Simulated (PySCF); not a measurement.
A parent and its derivatives

Theory: TDDFT wB97X-D/def2-SVPD, vertical, gas phase, core orbitals frozen in the response, def2 core potentials past Kr in PySCF. Geometries: PBE0-D3(BJ)/def2-SVP; one conformer of each isolated species. Triplets are in the Tamm–Dancoff approximation. 'Strongest' means the level of largest summed f among the lowest 10 singlets; it needn't be the same kind of state in each. Atoms past krypton carry core potentials; spin–orbit coupling is left out.

Parent: In(NH3)Cl3, `[NH3]->[In]([Cl])([Cl])[Cl]`, with lowest singlet excitation energy 5.77 eV, lowest triplet energy 5.46 eV, oscillator strength of the strongest level 0.21, HOMO energy -10.67 eV, S1–T1 gap 0.32 eV. Its spectrum: 5.77 eV (f 0.000); 5.95 eV (f 0.010 summed over 2 states); 6.00 eV (f 0.087); 6.03 eV (f 0.090); 6.17 eV (f 0.076).

Task: Give the shifts from the parent for: donor: NH3 to NMe2Et (`CC[N](C)(C)->[In]([Cl])([Cl])[Cl]`); donor: NH3 to OCMe2 (`CC(C)=[O]->[In]([Cl])([Cl])[Cl]`); donor: NH3 to THF (`[Cl][In]([Cl])([Cl])<-[O]1CCCC1`).

Result: 

```csv
change,SMILES,Δ S1 (eV),Δ T1 (eV),Δ f (strongest),Δ HOMO (eV),Δ S1−T1 (eV)
donor: NH3 to NMe2Et,CC[N](C)(C)->[In]([Cl])([Cl])[Cl],+0.07,+0.05,+0.02,+0.19,+0.02
donor: NH3 to OCMe2,CC(C)=[O]->[In]([Cl])([Cl])[Cl],-0.77,-0.90,-0.13,+0.07,+0.13
donor: NH3 to THF,[Cl][In]([Cl])([Cl])<-[O]1CCCC1,-0.12,-0.13,+0.02,-0.03,+0.01
```

S1 falls most with donor: NH3 to OCMe2 (-0.77 eV), and it rises most with donor: NH3 to NMe2Et (+0.07 eV). S1 is simply the lowest singlet of each species and needn't be the same kind of state throughout.

Run times: 4 timed runs behind this (TDDFT wB97X-D/def2-SVPD; inputs of 8 to 20 atoms) took 16 s to 23 min of wall time each, on one thread of Arm Neoverse V2 or Intel Xeon at 2.5 GHz (where recorded). Some hosts were shared with other jobs.
